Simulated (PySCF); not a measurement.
Point-charge models of W(SbH3)(CO)5, `[O+]#[C-]->[W](<-[SbH3])(<-[C-]#[O+])(<-[C-]#[O+])(<-[C-]#[O+])<-[C-]#[O+]` against its computed dipole.

Coordinates (PBE0-D3(BJ)/def2-SVP, Å) and charges (e) from the PBE0/pcSseg-1 (def2-TZVP on Sb, def2-TZVP on W) density (PySCF):

```
atom       x       y       z  Mulliken  ESP-fitted
  W1   0.004  -0.001  -0.560   -0.5184     -0.5374
 Sb2  -0.010  -0.012   2.219   +0.2488     +0.3219
  H3   1.355  -0.534   3.088   +0.0360     -0.0247
  H4  -1.148  -0.944   3.072   +0.0362     -0.0255
  H5  -0.253   1.427   3.092   +0.0359     -0.0252
  C6   0.017   0.003  -2.567   +0.2849     +0.2540
  O7   0.023   0.006  -3.715   -0.2418     -0.2293
  C8   2.067  -0.007  -0.552   +0.2548     +0.2958
  O9   3.212  -0.011  -0.559   -0.2248     -0.2291
 C10  -2.058   0.001  -0.579   +0.2544     +0.3001
 O11  -3.203   0.002  -0.604   -0.2251     -0.2311
 C12   0.000   2.061  -0.560   +0.2558     +0.2946
 O13  -0.009   3.206  -0.570   -0.2246     -0.2287
 C14  -0.009  -2.063  -0.570   +0.2534     +0.2931
 O15  -0.021  -3.209  -0.590   -0.2255     -0.2284
```

Problem. Form Σ q r in debye for every column and set it beside the full dipole.

Solution. The full density gives (-0.01, 0.01, 3.98) D, 3.98 D in size; dipole vectors point from the negative to the positive end.

| scheme | μx | μy | μz | size (D) | share of the full size (%) | angle to the full dipole (°) |
| --- | --- | --- | --- | --- | --- | --- |
| Mulliken | -0.01 | 0.02 | 6.19 | 6.19 | 156 | 0 |
| ESP-fitted | -0.01 | 0.00 | 4.06 | 4.06 | 102 | 0 |

Problem. Which set comes closest?

Solution. Length of the difference vector: ESP-fitted 0.09 D, Mulliken 2.22 D. Closest: ESP-fitted. ESP charges are fitted to the potential around the molecule, whose slowest-falling term is the dipole's. 

Problem. With the origin at the mean of the coordinates, (-0.002, -0.005, 0.003) Å, which are the largest single terms, by size, of the ESP-fitted dipole along the direction of the full one?

Solution. O7 +4.10, Sb2 +3.43, C6 -3.14, W1 +1.45, C10 -0.83 D; all 15 atoms together +4.06 D. The single terms depend on the origin, their sum doesn't.

Problem. Give the size of the full dipole in other units.

Solution. 3.98 D = 1.565 au = 0.828 e·Å = 13.27 × 10⁻³⁰ C·m.

Geometry: PBE0-D3(BJ)/def2-SVP; no solvent, vibrations or thermal averaging. Atoms past krypton carry effective core potentials; spin–orbit coupling is left out.

The run behind these numbers computed NMR shieldings as well. The run took 3.7 min (with the writing of density and orbital grids) on an Arm Neoverse N1 with one thread, no GPU (shared host), and the process peaked at 1.5 GiB of memory.
